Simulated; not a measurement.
Results of a calculation; reference values are marked as such.
All-electron atom: Mc I in [Rn] 5f14 6d10 7s2 7p3 (a chosen configuration; the ground configuration is not known). Level of theory: scalar-relativistic Kohn-Sham, LDA (Slater exchange, Perdew-Zunger correlation), spin-polarised, spherical densities, finite nucleus; open shells are filled with parallel spins first (spin-orbit coupling, left out, can overturn this in heavy ions); Fermi nuclear charge, rms radius 6.1 fm (estimated from 0.836 A^(1/3) + 0.57 fm) (a radial shooting solver on a logarithmic mesh with Libxc functionals).

X-ray form factor f0, the Fourier transform of the density (f0(0) = 115):

sin(theta)/lambda (1/angstrom),f0 (electrons)
0.05,113.342
0.1,109.178
0.15,103.919
0.2,98.432
0.25,93.064
0.3,87.957
0.4,78.758
0.5,70.958
0.6,64.369
0.8,53.917
1,46.086
1.25,38.908
1.5,33.666
2,25.919

The run behind this took 0.36 s of wall time on one thread of Arm Neoverse V2. The host was shared with other jobs, which can slow a run.
